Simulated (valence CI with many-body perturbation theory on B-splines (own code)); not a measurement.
Values are calculated unless marked as measured or tabulated.
## From CI to CI+MBPT in Pa⁷⁷⁺

Level of theory: relativistic CI+MBPT: four valence electrons over a frozen Dirac-Fock core [Ne], a basis of 11 s, 11 p, 9 d, 7 f, 5 g, 2 h, 1 i functions for each j, with the one-electron correlation potential Σ1, the two-electron term Σ2, the three-electron term Σ3, Breit, model QED; selected CI, second order for the rest (own B-spline code, finite nucleus).

No measured spectrum was set against this ion. As an estimate, large intervals hold to a few tenths of a per cent, small ones and those within an open d or f shell to about a per cent.

Each rung adds one term. CI alone is the Dirac-Coulomb CI over the frozen core; QED comes last and gives the full result, which names the levels. Energies are above (3s^2 3p1/2^2) J=0 on the same rung, in × 10³ cm⁻¹.

Levels are named by their leading jj configuration (3d3/2^4 stands for four electrons in 3d with j = 3/2), which in mixed levels can hold well under half, so a name can repeat and another be missing. Letters in brackets count levels of one name in rising energy.

```tsv
Level	CI alone
(3s^2 3p1/2 3p3/2) J=1	7938.3
(3s^2 3p1/2 3p3/2) J=2	8038.7
(3s 3p1/2^2 3p3/2) J=2	9891.1
(3s 3p1/2^2 3p3/2) J=1	10145
(3s^2 3p1/2 3d3/2) J=2	10287
(3s^2 3p1/2 3d3/2) J=1	10799
(3s^2 3p1/2 3d5/2) J=2	12228
(3s^2 3p1/2 3d5/2) J=3	12263
(3s 3p1/2^2 3d3/2) J=1	12272
(3s 3p1/2^2 3d3/2) J=2	12360
(3s 3p1/2^2 3d5/2) J=3	14184
(3s 3p1/2^2 3d5/2) J=2	14329
(3s^2 3p3/2^2) J=2	16053
(3s^2 3p3/2^2) J=0	16256
(3s 3p1/2 3p3/2^2) J=2 [a]	17702
(3s 3p1/2 3p3/2^2) J=3	17926
```

Question: What do these energies become with core correlation, Breit and QED?

Answer: (3s^2 3p1/2 3p3/2) J=1 7855.3 (-83.01); (3s^2 3p1/2 3p3/2) J=2 7947.1 (-91.60); (3s 3p1/2^2 3p3/2) J=2 9793.4 (-97.65); (3s 3p1/2^2 3p3/2) J=1 10046 (-98.53); (3s^2 3p1/2 3d3/2) J=2 10163 (-124.31); (3s^2 3p1/2 3d3/2) J=1 10680 (-118.53); (3s^2 3p1/2 3d5/2) J=2 12079 (-149.44); (3s^2 3p1/2 3d5/2) J=3 12102 (-161.57); (3s 3p1/2^2 3d3/2) J=1 12150 (-122.21); (3s 3p1/2^2 3d3/2) J=2 12231 (-128.95); (3s 3p1/2^2 3d5/2) J=3 14018 (-165.80); (3s 3p1/2^2 3d5/2) J=2 14168 (-161.17); (3s^2 3p3/2^2) J=2 15885 (-168.00); (3s^2 3p3/2^2) J=0 16097 (-159.45); (3s 3p1/2 3p3/2^2) J=2 [a] 17527 (-175.16); (3s 3p1/2 3p3/2^2) J=3 17734 (-191.83).

Question: How does the ionisation energy move along the ladder, and which term matters most?

Answer: CI alone 11121, + Σ1 11122, + Σ2 11123, + Σ3 11122, + Breit 11100, + QED 11099 eV. The largest step is Breit, -22 eV. NIST lists 11100 ± 120 eV (theoretical).

Timing: the calculation behind this took 3.7 min of wall time on one thread of Arm Neoverse V1. The host was shared with other jobs.
